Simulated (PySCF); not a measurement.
In(H)(Me)2(OH2) (C2H9InO), SMILES O.[CH3][InH][CH3] (of its parts, which are bonded in the computed structure), neutral, multiplicity 1.

Geometry: B3LYP-D3(BJ)/def2-SVP. The structure was generated by enumeration; whether it is a known compound was not checked. The def2 effective core potentials stand for the cores of In; spin–orbit coupling is left out.

Two levels are set side by side: TDA-PBE/def2-SVPD (PySCF) and TDA-LC-ωPBE/def2-SVPD (PySCF). Vertical, same geometry. The lowest singlet is HOMO→LUMO 100 % with PBE and HOMO→LUMO+1 53 %, HOMO→LUMO 29 % with the other functional; states are paired by order. Differences are taken from unrounded values.

```csv
quantity,TDA-LC-ωPBE,TDA-PBE,TDA-PBE minus TDA-LC-ωPBE
lowest singlet excitation (eV),6.11,4.22,-1.89
lowest triplet excitation (TDA) (eV),5.73,4.15,-1.58
first bright state (f over 0.05) (eV),6.76,6.37,-0.39
its oscillator strength,0.13,0.09,-0.04
```

Functionals without exact exchange tend to place singlet excitations lower, as here. Differences between two approximate levels are no errors against the true value.

Rough cost on one machine, each run with all the roots and properties that it gave: TDA-LC-ωPBE against TDA-PBE about 3 times.
